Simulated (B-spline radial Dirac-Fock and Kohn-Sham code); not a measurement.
# Dipole and non-dipole photoemission parameters of Mc 4f7/2

System: the free moscovium atom, configuration 1s2 2s2 2p6 3s2 3p6 3d10 4s2 4p6 4d10 4f14 5s2 5p6 5d10 5f14 6s2 6p6 6d10 7s2 7p3 (predicted ground configuration); threshold 1139.6 eV (orbital energy of the model). Calculated with a B-spline atomic structure program, using Dirac-Hartree-Slater photoionisation with a Latter tail; cross sections with all multipoles, angular parameters from the dipole term and its interference with E2.

```
hν (eV)  σ (kb)      β       γ       δ
 1486.9    1140  0.399  -0.069  -0.019
   2090       ?      ?       ?       ?
   2320     374  0.832  -0.113   0.026
   3280     138  1.014   0.083   0.077
   4000    74.3  1.059   0.264   0.106
   4940    37.5  1.075   0.495   0.139
 5414.7    27.6  1.074   0.605   0.154
   6520    14.6  1.057   0.843   0.189
   8940    4.70  0.995   1.263   0.261
 9251.7    4.14  0.986   1.309   0.270
   9310    4.04  0.985   1.318   0.272
  12000    1.55  0.916   1.664   0.349
  12200    1.46  0.911   1.686   0.354
```

Task: Give the values at 2090 eV.

Result: σ = 494 kb, β = 0.745, γ = -0.134, δ = 0.010.
